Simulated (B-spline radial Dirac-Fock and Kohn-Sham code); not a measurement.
# Core and valence levels of Md⁷⁺

System: Md⁷⁺, configuration [Rn] 5f8; nuclear rms radius 5.8921 fm (A = 258).

Level of theory: Dirac-Fock (average of configuration) total-energy differences with a finite nucleus, the Breit interaction including its frequency dependence, and self-energy and vacuum-polarisation corrections; an atomic code on a B-spline grid. Electron correlation is not included. Energies are counted from the vacuum level.

All terms are in eV, carry their sign (relaxation lowers the binding energy) and add up to the binding energy; ⟨r⟩ is the mean radius of the orbital in the initial state.

```csv
subshell,−ε (Koopmans),relaxation,Breit,QED,binding energy,⟨r⟩ (bohr)
1s,146785.3,-112.26,-669.06,-358.92,145645.1,0.012
2s,28739.7,-66.12,-87.49,-63.30,28522.8,0.049
2p1/2,27789.2,-72.79,-145.17,-8.18,27563.1,0.039
2p3/2,21625.6,-64.45,-71.04,-8.94,21481.2,0.050
3s,7644.0,-37.07,-18.04,-14.79,7574.1,0.127
3p1/2,7208.0,-38.97,-30.23,-2.36,7136.4,0.119
3p3/2,5740.8,-34.39,-13.82,-2.50,5690.1,0.139
3d3/2,5069.3,-38.51,-12.85,0.95,5018.9,0.120
3d5/2,4791.6,-37.09,-8.54,0.29,4746.3,0.126
4s,2182.4,-17.05,-4.39,-4.06,2156.9,0.274
4p1/2,1978.5,-17.35,-7.48,-0.55,1953.1,0.271
4p3/2,1573.7,-14.99,-2.90,-0.61,1555.2,0.309
4d3/2,1253.8,-15.49,-2.33,0.30,1236.3,0.303
4d5/2,1182.0,-14.83,-1.24,0.13,1166.0,0.314
4f5/2,760.6,-16.13,-0.23,0.30,744.5,0.296
4f7/2,740.8,-15.76,0.26,0.23,725.5,0.302
5s,608.1,-6.36,-1.06,-1.08,599.6,0.559
5p1/2,520.8,-6.11,-1.78,-0.11,512.8,0.575
5p3/2,415.0,-4.89,-0.56,-0.13,409.4,0.651
5d3/2,283.9,-4.28,-0.34,0.09,279.4,0.706
5d5/2,267.6,-3.97,-0.10,0.05,263.6,0.732
5f,120.8,-2.51,0.15,0.06,118.5,0.925
6s,174.8,-1.03,-0.23,-0.26,173.2,1.166
6p1/2,142.8,-0.93,-0.36,-0.02,141.5,1.247
6p3/2,119.7,-0.59,-0.10,-0.02,119.0,1.423
```

For the deepest level, K (1s), the Breit terms make up -0.459 % of the binding energy, QED -0.246 % and orbital relaxation -0.077 %.

Spin-orbit splittings: 2p 6081.9 eV, 3p 1446.3 eV, 3d 272.6 eV, 4p 397.9 eV, 4d 70.26 eV, 4f 19.03 eV, 5p 103.4 eV, 5d 15.77 eV.

Going to the tabulated ground configuration of the next ion removes an electron from O6,7 (5f), computed at 118.5 eV. NIST lists 115.1 ± 2.1 eV as the ionisation energy of this species (theoretical), -3.39 eV from the computed value. Where a p, d or f shell is open in either ion the computed value averages over both j values and all terms, while the table refers to the lowest levels; that difference holds spin-orbit splitting (largest in heavy or highly charged ions), term energies where several electrons share open shells, and correlation, and it can reach 10 % or more.
